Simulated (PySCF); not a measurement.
An unknown gives this computed stick spectrum. Computed with TDDFT B3LYP/def2-SVPD, vertical, gas phase, core orbitals frozen in the response (PySCF). Geometries: PBE0-D3(BJ)/def2-SVP, one conformer each. Relativistic effects are left out although some hold elements past zinc.

| state | E (eV) | f | main configurations (H = HOMO, L = LUMO) |
| --- | --- | --- | --- |
| S1 | 6.49 | 0.0034 | H→L (93%) |
| S2 | 6.60 | 0.0054 | H-1→L (88%) |
| S3 | 6.85 | 0.0059 | H→L+1 (80%) |
| S4 | 6.97 | 0.0031 | H→L+2 (93%) |
| S5 | 7.08 | 0.039 | H-1→L+1 (92%) |
| S6 | 7.20 | 0.0076 | H→L+3 (58%), H→L+4 (26%) |
| S7 | 7.23 | 0.070 | H-1→L+2 (77%), H-1→L+4 (8%) |
| S8 | 7.41 | 0.066 | H-1→L+3 (67%), H-1→L+4 (20%) |
| S9 | 7.43 | 0.0060 | H→L+4 (66%), H→L+3 (29%) |
| S10 | 7.49 | 0.022 | H-2→L (92%) |

Triplets computed (Tamm–Dancoff): 6.25, 6.30, 6.73, 6.84 eV.

**Question.** Which structure fits?
A. `OB(O)C1=CC=CC1`
B. `CC[C@@H]1C[O][Ge@H]([CH3])[O]1`
C. `C=CC1=[O+][BH2-]OC=C1`

**Answer.** B. Its S1, at 6.49 eV, is the highest among the candidates; the nearest of the others has S1 at 4.71 eV. S1 is HOMO→LUMO (93%). Löwdin shares by element: HOMO oxygen 57%, carbon 21% or more (atoms not listed hold the other 22%); LUMO germanium 36%, oxygen 15% or more, hydrogen 14% or more, carbon 10% or more (atoms not listed hold the other 25%). At the same level the other candidates give, for their lowest levels:
- `OB(O)C1=CC=CC1`: 4.71 eV (f 0.190); 5.40 eV (f 0.001); 6.16 eV (f 0.005); 6.29 eV (f 0.003); 6.39 eV (f 0.007); T1 2.89 eV; HOMO -6.35, LUMO -1.37 eV
- `C=CC1=[O+][BH2-]OC=C1`: 2.84 eV (f 0.029); 4.47 eV (f 0.001); 4.89 eV (f 0.478); 5.46 eV (f 0.022); 5.68 eV (f 0.000); T1 2.12 eV; HOMO -6.55, LUMO -3.00 eV

Time and hardware: 3 timed runs behind this (TDDFT B3LYP/def2-SVPD; inputs of 15 to 20 atoms) needed 1.8 to 6.7 min of wall time each, on one thread of various Arm Neoverse and Intel Xeon processors. The hosts were shared with other jobs.
